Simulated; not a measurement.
The gradient vanishes at this geometry of SiH5 (point group C4v).

```xyz
6

Si     0.0000     0.0000     0.0795
H      0.0000     0.0000     1.5517
H      1.4605     0.0000    -0.4078
H      0.0000     1.4605    -0.4078
H     -1.4605     0.0000    -0.4078
H      0.0000    -1.4605    -0.4078
```
Charge 0, spin multiplicity 2.

Question: Is this stationary point a minimum or a saddle point for frozen-core MP2/def2-TZVP, unrestricted? Give the evidence from the Hessian.

Answer: Saddle of order 3, 379i, 278i, 278i cm⁻¹. Vibrational wavenumbers (cm⁻¹): 379i, 278i, 278i, 853, 934, 934, 1077, 1657, 1919, 1919, 2034, 2328. The lowest imaginary mode moves mainly H4, H3, H6, H5. Stepping along it and relaxing lowers the energy by 5.39 kJ/mol: the bonds are kept, in a shape that is trigonal bipyramidal (that point against this one: H–Si 1.49/1.59 against 1.47/1.54 Å; sorted bond angles differing by up to 37°), and the point group is then D3h (minimum). Another start of this set ends 77.3 kJ/mol lower than the final point (H4Si + H, closest contact H···H 4.27 Å; C2v). At the final point <S²> of the reference = 0.80.
